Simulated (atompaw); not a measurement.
Which change was made? (Pa, PAW (atompaw))

atompaw 4.2.0.5 input, output lines left out:

```
Pa 91
LDA-PW scalarrelativistic loggrid 2001 logderivrange -9 5 351
7 7 6 5 0 0
7 0 1.5
7 1 0
6 2 1
5 3 2
0 0 0
c
c
c
c
c
v
v
c
c
c
c
v
v
c
c
v
v
c
v
3
3.00 2.70 2.20 2.85
n
n
n
y
4.15
n
custom polynom vanderbiltortho besselshape
4 -0.5 ultrasoft
2.80
3.00
2.55
3.00
1.30
3.00
2.15
3.00
```

Cutoffs, loose and tight: the cutoffs (Ry, on a coarse ladder) from which the occupation-weighted sum of valence levels, in a spherical-Bessel basis at the reference potential, stays within 10 and 1 mRy of its value at 400 Ry. They see the waves, projectors and local potential, not the compensation charge or the core.

The base gives: outcome: generated; cutoff, loose: 100 Ry; cutoff, tight: 160 Ry; bound ghosts: none.

Problem. After one change the result is: outcome: generated; cutoff, loose: 70 Ry; cutoff, tight: 110 Ry; bound ghosts: none. Which change was it?
A. all radii scaled by about 1.20 (s 3.38, p 3.06, d 1.56, f 2.58 bohr); local potential ultrasoft scheme with l = 4 at -0.5 Ry, radius 2.64 bohr; augmentation besselshape compensation charge, radius 3.26 bohr; PAW radius 3.62 bohr; waves and projectors: custom polynom vanderbiltortho; core correction smooth core density matched at 3.44 bohr
B. wave 5f channel at 4.15 Ry: rc 3.00 bohr becomes 5f channel at -0.28 Ry: rc 3.00 bohr
C. core [Xe] 4f14 5d10, valence charge 13; reference 5f2 6s2 6p6 6d0 7s0 7p0; waves now 6s (bound): rc 2.15 bohr; 7s (bound): rc 3.00 bohr; 6p (bound): rc 2.20 bohr; 7p (bound): rc 3.00 bohr; 6d (bound): rc 3.00 bohr; 6d channel at 0.8 Ry: rc 3.00 bohr; 5f (bound): rc 1.90 bohr; 5f channel at 2.85 Ry: rc 3.00 bohr; local potential ultrasoft scheme with l = 4 at -0.5 Ry, radius 2.55 bohr; core correction smooth core density matched at 1.75 bohr

Solution. A. The others give: wave 5f channel at 4.15 Ry: rc 3.00 bohr becomes 5f channel at -0.28 Ry: rc 3.00 bohr → outcome: failed: atompaw: The overlap operator has at least one negative eigenvalue! | core [Xe] 4f14 5d10, valence charge 13; reference 5f2 6s2 6p6 6d0 7s0 7p0; waves now 6s (bound): rc 2.15 bohr; 7s (bound): rc 3.00 bohr; 6p (bound): rc 2.20 bohr; 7p (bound): rc 3.00 bohr; 6d (bound): rc 3.00 bohr; 6d channel at 0.8 Ry: rc 3.00 bohr; 5f (bound): rc 1.90 bohr; 5f channel at 2.85 Ry: rc 3.00 bohr; local potential ultrasoft scheme with l = 4 at -0.5 Ry, radius 2.55 bohr; core correction smooth core density matched at 1.75 bohr → outcome: generated; cutoff, loose: 35 Ry; cutoff, tight: 55 Ry; bound ghosts: none.

Cost: 4 timed runs behind this (1 unconverged or failed) lasted 8.6 to 12 s of wall time each, on one thread (processor not recorded).
